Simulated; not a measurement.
Reactions of CH$_{3}$NSTe, SMILES `N=C(S)[TeH]`.

Program: an electronic-structure code. Geometries: PBE0-D4/def2-TZVP. ΔE: electronic, gas phase. CCSD(T)/CBS adds triple-zeta CCSD(T) − MP2 to the extrapolated MP2 energy (def2 sets, frozen cores). This one scheme is used for every species. Functionals use def2-TZVPP. Elements past krypton have def2 core potentials. For As, Te outer-core shells are correlated without core-valence functions, which leaves a few kJ/mol of doubt a bond. Scalar relativity is left out up to krypton. One conformer a species, not always the lowest.

```json
{"reaction": "`N=C(S)[TeH]` + `FCS` → `FC(S)[TeH]` + `N=CS`", "ωB97X-V (eV)": "0.16"}
{"reaction": "`N=C(S)[TeH]` + `N[AsH2]` → `N[AsH][TeH]` + `N=CS`", "ωB97X-V (eV)": "-1.00"}
{"reaction": "`N=C(S)[TeH]` + `CCl` → `ClC[TeH]` + `N=CS`", "ωB97X-V (eV)": "0.15"}
{"reaction": "`N=C(S)[TeH]` + CH₃SH → `SC[TeH]` + `N=CS`", "ωB97X-V (eV)": "0.07"}
{"reaction": "`N=C(S)[TeH]` + H₂S → `N=C(S)S` + H₂Te", "ωB97X-V (eV)": "0.03"}
{"reaction": "`N=C(S)[TeH]` + NH₃ → `N=C(N)S` + H₂Te", "ωB97X-V (eV)": "-0.32"}
{"reaction": "`N=C(S)[TeH]` + PH₃ → `P[TeH]` + `N=CS`", "ωB97X-V (eV)": "-0.66"}
{"reaction": "`N=C(S)[TeH]` + `C=CCS` → `C=CC[TeH]` + `N=C(S)S`", "ωB97X-V (eV)": "-0.11"}
{"reaction": "`N=C(S)[TeH]` + `BCl` → `ClB[TeH]` + `N=CS`", "ωB97X-V (eV)": "-0.98"}
```

**Question.** Give the CCSD(T)/CBS values in the same order. (An estimate is asked.)

**Answer.** The calculation gave: 0.19, -0.98, 0.18, 0.08, 0.12, -0.12, -0.62, -0.12, -0.96 eV.

Largest T1 diagnostic: 0.014, for `N=C(S)S`.

Wall times of runs on species here (3 to 10 atoms): PBE0-D4/def2-TZVPP single point (21 runs), 0.25 to 3.9 s each; wB97X-V/def2-TZVPP single point (21 runs), 0.45 to 12 s each; CCSD(T)/def2-TZVPP single point (21 runs), 0.3 s to 2.5 min each; PBE0-D4/def2-TZVP vibrational analysis (20 runs), 1.5 s to 2.5 min each. They ran on 2 to 4 threads of various AMD EPYC, Arm Neoverse and Intel Xeon processors (where recorded). Some hosts were shared with other jobs. The program was a development build.
